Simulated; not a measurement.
C₈H₉, charge +3, singlet, at a GFN2-xTB geometry of the parent state (a state made from the parent by changing its charge); BLYP/STO-3G.

Here is a job for the program.
Input:
```yaml
crystal:
  periodic: [false, false, false]
  atoms:
    - {symbol: C, position_ang: [2.96630192, -0.18239839, 0.33901640]}
    - {symbol: C, position_ang: [1.49909473, -0.08997287, 0.20555218]}
    - {symbol: C, position_ang: [0.80282385, -0.16414967, -1.04308703]}
    - {symbol: C, position_ang: [-0.56080538, -0.07822038, -1.19432496]}
    - {symbol: C, position_ang: [-1.41522483, 0.09389065, -0.11122668]}
    - {symbol: C, position_ang: [-2.89284472, 0.19129128, -0.19272199]}
    - {symbol: C, position_ang: [-0.79570336, 0.17616973, 1.16783160]}
    - {symbol: C, position_ang: [0.51513597, 0.07047083, 1.08054290]}
    - {symbol: H, position_ang: [3.44044816, -0.34368133, -0.62432646]}
    - {symbol: H, position_ang: [3.22738865, -1.00467227, 1.00501912]}
    - {symbol: H, position_ang: [3.35699440, 0.73691049, 0.77566619]}
    - {symbol: H, position_ang: [1.45174738, -0.29773502, -1.89824231]}
    - {symbol: H, position_ang: [-0.97660257, -0.14730650, -2.18924576]}
    - {symbol: H, position_ang: [-3.24831838, 1.12135221, 0.24874864]}
    - {symbol: H, position_ang: [-3.36535639, -0.63045357, 0.34467698]}
    - {symbol: H, position_ang: [-3.21426591, 0.15506552, -1.23038710]}
    - {symbol: H, position_ang: [-1.38470460, 0.30803328, 2.05859603]}
basis:
  gaussian:
    orbitals: STO-3G
hamiltonian:
  xc: blyp
total_charge: 3
```

Q: Predict the main parts of the log of this run.

A: 
```
Functional definition: BLYP
688 factors; integrals over basis functions are off by at most 6.2e-5 eV
mean field evaluation 1: about -8289.6707 eV, gradient 2.8e1 eV
mean field evaluation 2: about -8262.1051 eV, gradient 8.5e1 eV
mean field evaluation 4: about -8291.4346 eV, gradient 1.9e1 eV
mean field evaluation 8: about -8292.9108 eV, gradient 1.1e0 eV
mean field evaluation 16: about -8292.6397 eV, gradient 2.7e-3 eV
mean field -8292.63968224 eV, -304.7488873693 hartree, gradient 4.5e-5 eV, S^2 0.000000; 1 other end points of the search recorded, 0 dependent functions left out
reference -8292.64005559 eV, -304.7489010896 hartree; 27, 27 occupied and 22, 22 virtual orbitals, 688 factors
Total energy: -8292.64005559 eV, -304.7489010896 hartree
```
